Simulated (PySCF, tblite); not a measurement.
Isomers of C4H7ClN2Si, one GFN2-xTB conformer each. Single-point energies are computed at PBE0/pcSseg-1 (PySCF, gas phase, no added dispersion term), electronic only.

Task: Rank them by PBE0/pcSseg-1 energy, lowest first (kcal/mol).
A. `[H]/[N:8]=[CH:7]\[CH2:6][Si@@H:4]([CH2:3][C:2]#[N:1])[Cl:5]` with C2–C3–Si4–Cl5 -172°, C3–Si4–C6–C7 -54°, Si4–C6–C7–N8 95°
B. `[CH2:1]=[N:2][CH2:3][Si@@H:4]([Cl:5])[CH2:6][C:7]#[N:8]` with C1–N2–C3–Si4 115°, N2–C3–Si4–Cl5 -60°, C3–Si4–C6–C7 72°

Result: A (0.0), B (8.2).

As drawn, the lower has an N–H bond, which the higher lacks. GFN2-xTB itself gives, in the same order: 0.0, 1.9. Both levels put the same isomer lowest.

Task: Which frontier levels, dipoles and rotational constants go with these structures?

Result: 
| SMILES | HOMO (eV, PBE0/pcSseg-1) | LUMO (eV) | dipole (D) | A, B, C (MHz) |
| --- | --- | --- | --- | --- |
| [H]/N=C\C[Si@H](Cl)CC#N | -7.60 | -0.59 | 3.44 | 1794, 1054, 777.5 |
| C=NC[Si@@H](Cl)CC#N | -7.74 | -0.71 | 3.78 | 1761, 1004, 727.1 |

Task: What happens when harmonic zero-point energies from GFN2-xTB frequencies are added?

Result: 
```
                 SMILES  ZPE (kcal/mol)  electronic (kcal/mol)  with ZPE (kcal/mol)
[H]/N=C\C[Si@H](Cl)CC#N            65.0                    0.0                  0.0
    C=NC[Si@@H](Cl)CC#N            64.3                    8.2                  7.4
```

The zero-point energies span 0.7 kcal/mol. The order is unchanged.

Wall times with 15 atoms in the input: PBE0/pcSseg-1 NMR shielding in PySCF (2 runs), 33 to 70 s each. They ran on one thread of Arm Neoverse V1 or Intel Xeon at 2.5 GHz. Each time covers all that its run computed. The hosts were shared with other jobs.
